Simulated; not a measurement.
Gas-phase electronic energies from the program, PBE0-D4/def2-TZVP geometries. CCSD(T)/CBS adds triple-zeta CCSD(T) − MP2 to the extrapolated MP2 energy (def2 sets, frozen cores). DFT in def2-TZVPP. One conformer a species, not always the lowest.

Reaction (redistribution): `O[SiH2][SiH](O)[SiH3]` + `C=C(F)BCl` → `C=C(F)B[SiH3]` + `O[SiH2][SiH](O)Cl`

`O[SiH2][SiH](O)[SiH3]`:

Z-matrix (Å, degrees):
```
Si
Si 1 2.353
O 1 1.665 2 99.5
H 1 1.492 2 113.9 3 117.5
H 1 1.491 2 114.8 3 -119.0
Si 2 2.339 1 113.0 3 -137.4
O 2 1.659 1 104.7 3 -17.7
H 2 1.494 1 109.5 3 101.4
H 3 0.958 1 118.6 2 175.6
H 6 1.490 2 108.4 1 -63.4
H 6 1.488 2 111.9 1 177.0
H 6 1.488 2 110.6 1 55.4
H 7 0.962 2 113.9 1 18.8
```

`C=C(F)BCl`:

```xyz
8

C    -0.255    0.221   -1.276
C     0.251   -0.363   -0.191
F     1.032   -1.447   -0.341
B    -0.026    0.158    1.232
Cl    0.651   -0.630    2.621
H    -0.057   -0.150   -2.276
H    -0.883    1.093   -1.158
H    -0.714    1.117    1.389
```

`C=C(F)B[SiH3]`:

Z-matrix (Å, degrees):
```
Si
B 1 2.014
H 1 1.488 2 113.1
H 1 1.491 2 109.8 3 -121.0
H 1 1.491 2 109.6 3 120.8
C 2 1.535 1 121.4 3 179.5
H 2 1.195 1 123.0 3 -0.6
F 6 1.354 2 118.1 1 -0.1
C 6 1.335 2 124.3 1 179.9
H 9 1.081 6 119.0 2 0.0
H 9 1.085 6 122.1 2 -180.0
```

`O[SiH2][SiH](O)Cl`:

Z-matrix (Å, degrees):
```
Si
Si 1 2.348
O 1 1.650 2 106.6
H 1 1.483 2 112.4 3 -118.5
H 1 1.491 2 109.2 3 121.1
Cl 2 2.066 1 111.9 3 89.7
O 2 1.649 1 101.2 3 -27.6
H 2 1.486 1 117.8 3 -148.8
H 3 0.960 1 115.5 2 27.5
H 7 0.960 2 118.9 1 178.4
```

```csv
level,ΔE (kcal/mol)
ωB97M-V,-0.2
SCS-MP2/def2-TZVPP,-0.1
CCSD/def2-TZVPP,0.3
CCSD(T)/def2-TZVPP,0.8
```

Task: What does CCSD(T)/CBS give? (An estimate is asked.)

Result: The calculation gave: 0.0 kcal/mol. The listed levels differ from it by -0.2, -0.1, 0.3, 0.8 kcal/mol.

Largest T1 diagnostic among the species: 0.013.

In def2-TZVPP, CCSD(T) changes the Hartree–Fock value by +3.1 kcal/mol (the triples alone add +0.5 kcal/mol) and MP2 changes it by +2.7 kcal/mol.

CCSD(T)/CBS has its own doubt, a few kJ/mol and more with outer-core shells, so smaller differences from it don't rank the levels.

Wall times of runs on species here (8 to 13 atoms): PBE0-D4/def2-TZVPP single point (4 runs), 1 to 5.5 s each; B97M-V/def2-TZVPP single point (2 runs), 2.5 to 3.3 s each; wB97M-V/def2-TZVPP single point (4 runs), 3.4 to 19 s each; PBE0-D4/def2-TZVP relaxation (4 runs), 10 s to 2.3 min each; PBE0-D4/def2-TZVP vibrational analysis (2 runs), 52 to 55 s each; CCSD(T)/def2-TZVPP single point (4 runs), 32 s to 5.7 min each. They ran on 2 to 4 threads of various AMD EPYC and Arm Neoverse processors. The hosts were shared, so the times are rough. The program was a development build.
